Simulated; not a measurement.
Species: Es98+. Configuration: 1s1 (the NIST ground configuration).

All-electron calculation, Dirac Kohn-Sham, PBE, spin-unpolarised, spherical densities, point nucleus. Program: a radial shooting solver on a logarithmic mesh with Libxc functionals.

Energy parts (hartree):
total: -5788.3537
kinetic: 8374.6376
electron-nucleus: -14169.1166
Hartree: 40.1218
exchange-correlation: -33.9964

Orbitals (lengths in bohr, moments of r in powers of bohr; <r^-3> diverges for s and p1/2; r(90%) holds 90 % of the orbital's charge):
\begin{tabular}{lrrrrr}
orbital & occ. & eigenvalue (hartree) & <r^-3> & r(90%) & small-component weight \\ \hline
1s1/2 & 1 & -5756.847 & - & 0.0225 & 1.54e-01 \\
\end{tabular}

The highest occupied level is 1s1/2 at -156652 eV. The density falls to 0.001 e/bohr^3 at r = 0.09 bohr. Summed over all electrons, <r^2> = 0.0002061 bohr^2, which gives a Langevin (diamagnetic) susceptibility term of -0.000163 x 10^-6 cm^3/mol. For comparison, the ionisation energy in NIST's Atomic Spectra Database is 156927 eV (theoretical). In exact Kohn-Sham theory the highest level is minus the ionisation energy, but local and semilocal functionals leave it too shallow, through self-interaction and a potential that decays too fast; potentials with the right tail come closer.

Run on one thread of a shared host, so times are rough (Arm Neoverse V2): 0.02 s of CPU time, 0.02 s wall, 12 iterations on 2476 mesh points.

Beside tabulated values, note that spin-unpolarised runs miss the spin-polarisation part of the exchange energy of open shells.
